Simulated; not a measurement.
# Match the barriers

Saddle point of CH$_{9}$NOSi, singlet (SiNH₅O ([NH2][SiH2][OH]) + CH₄ → CH₆OSi ([CH3][SiH2][OH]) + NH₃; bonds formed: Si1–C7, N2–H6; bonds broken: Si1–N2, H6–C7), PBE0-D4/def2-TZVP structure:

```xyz
13
angstrom
Si 0.2477 0.7984 0.0561
N -1.0467 -0.2738 0.8768
H 1.5447 0.6189 0.7410
H -0.0542 1.0889 -1.3712
O -0.1304 2.2937 0.7378
H -0.3803 -1.0135 0.2387
C 0.7227 -1.2836 -0.8037
H -1.9992 -0.1590 0.5538
H -1.0246 -0.2954 1.8890
H -0.6909 2.8649 0.2124
H 1.1537 -2.1108 -0.2224
H 1.5693 -0.8167 -1.3177
H 0.0882 -1.7120 -1.5905
```

Program: an electronic-structure code. Basis: def2-TZVPP, with def2-QZVPP for the basis limit. Cores are frozen in the correlated methods. Extrapolation: Hartree–Fock as exp(−7.88 √X), correlation as X^−2.97. Four methods, as single points on the PBE0-D4 structures, gave these electronic barriers from the start structure: 2.031, 2.568, 2.812, 3.625 eV.

Q: The methods were, in alphabetical order, CCSD(T), HF, PBE0-D4, SPW92. Which gave which? (Judge from chemistry; the calculation decides.)

A: The calculation gives: SPW92 2.031; PBE0-D4 2.568; CCSD(T) 2.812; HF 3.625 eV. For comparison, CCSD(T) at an estimated basis limit (MP2 extrapolated from triple and quadruple zeta, plus CCSD(T) − MP2 in triple zeta) gives 2.806 eV.

T1 diagnostic: at most 0.011.

Labels in which every atom is bracketed show which atoms are joined, not bond orders.

For scale, one of the runs: CCSD(T)/def2-TZVPP, 261 basis functions, launched by `dft run in.yaml --threads 4 --pin off --events-out ev --progress --plain --max-ram 9574MiB`. Hardware: 4 CPU threads of an Intel Xeon, shared host. Wall time 2.9 min; peak host memory 6.3 GiB.
